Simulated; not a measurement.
Program: an electronic-structure code.

Input:

```yaml
crystal:
  periodic: [false, false, false]
  atoms:
    - { symbol: Hf, position_ang: [-0.029869, -0.011934, 0.125445] }
    - { symbol: Cl, position_ang: [-0.160566, 0.20379, 2.576614] }
    - { symbol: O, position_ang: [1.689808, -0.345974, -0.910188] }
    - { symbol: H, position_ang: [2.201381, -0.083539, -1.733311] }
    - { symbol: "N", position_ang: [-0.92627, 1.608398, -0.625704] }
    - { symbol: H, position_ang: [-1.919719, 1.582215, -0.850466] }
    - { symbol: H, position_ang: [-0.493176, 2.589085, -0.72596] }
    - { symbol: O, position_ang: [-1.0981, -1.520707, -0.518935] }
    - { symbol: H, position_ang: [-0.75024, -2.176946, -1.229137] }
basis:
  gaussian: { orbitals: def2-mTZVP }
hamiltonian:
  xc: b3lyp
  dispersion: d4
md:
  timestep: 0.25
  n_steps: 25
  ensemble: nve
  temperature: 300.0
  initial_velocities: maxwell_boltzmann
  seed: 775056
  friction: 0.01
```

Launched with:

```bash
$ dft run input.yaml --threads 4 --pin off --max-ram 5120MiB --backend cpu --events-out ev --progress --plain --runs-dir out
```

What happens when this is run?

The input was rejected before any iteration.

```
Error: invalid value for `md.friction`: only applies to ensemble: nvt_langevin or npt_langevin — drop it or switch ensemble
```

Cost: the B3LYP-D4/def2-mTZVP dynamics run behind this (9 atoms in its input) lasted 0.03 s of wall time on 4 threads of Arm Neoverse V1. The host was shared with other jobs. The program was a development build.
